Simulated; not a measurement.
Polarisabilities and homonuclear dispersion coefficients (atomic units). All-electron calculation, non-relativistic Kohn-Sham, LDA (Slater exchange, VWN5 correlation), spin-unpolarised, spherical densities, point nucleus. Program: a radial shooting solver on a logarithmic mesh with Libxc functionals. Response by self-consistent Sternheimer equations with the Hartree and adiabatic LDA kernel. For heavy and open-shell atoms this level of theory can miss by tens of per cent. "Uncoupled" leaves out the induced potential. Quadrupole and octupole values are given only where no p, d or f shell is open. The Sternheimer factor gamma scales a distant field gradient at the nucleus by 1 - gamma.

| species | configuration | alpha1 (bohr^3) | alpha1, uncoupled | alpha2 (bohr^5) | alpha3 (bohr^7) | C6 | C8 | Sternheimer gamma | recommended alpha1 |
|---|---|---|---|---|---|---|---|---|---|
| W+ | [Xe] 4f14 5d4 6s1 | 43.33 | 73.92 | - | - | 363.6 | - | - | - |
| Mo+ | [Kr] 4d5 | 22.79 | 33.69 | - | - | 147.9 | - | - | - |
| Mg+ | [Ne] 3s1 | 29.77 | 37.18 | 174.3 | 1943 | 121.6 | 4519 | -2.31 | - |
| Db+ | [Rn] 5f14 6d2 7s2 | 71.53 | 147.2 | - | - | 838.8 | - | - | - |
| No3+ | [Rn] 5f13 | 6.230 | 12.47 | - | - | 43.50 | - | - | - |
| Ac | [Rn] 6d1 7s2 | 246.9 | 512.2 | - | - | 5021 | - | - | 203 +/- 12 |
| Os | [Xe] 4f14 5d6 6s2 | 71.56 | 147.6 | - | - | 833.9 | - | - | 57 +/- 3 |
| Cf2+ | [Rn] 5f10 | 9.462 | 19.94 | - | - | 75.51 | - | - | - |
| Lu3+ | [Xe] 4f14 | 4.414 | 8.390 | 9.360 | 50.39 | 22.44 | 268.0 | -61.8 | - |

Recommended values: Schwerdtfeger and Nagle, table of static dipole polarisabilities (2023 update), measured or computed.

Beside tabulated values, note that relativity, absent from the non-relativistic runs, is large for the heavy elements, and spin-unpolarised runs miss the spin-polarisation part of the exchange energy of open shells.

Cost: 9 timed runs behind this needed 0.36 to 2.3 s of wall time each (median 1.7 s), on one thread (processor not recorded).
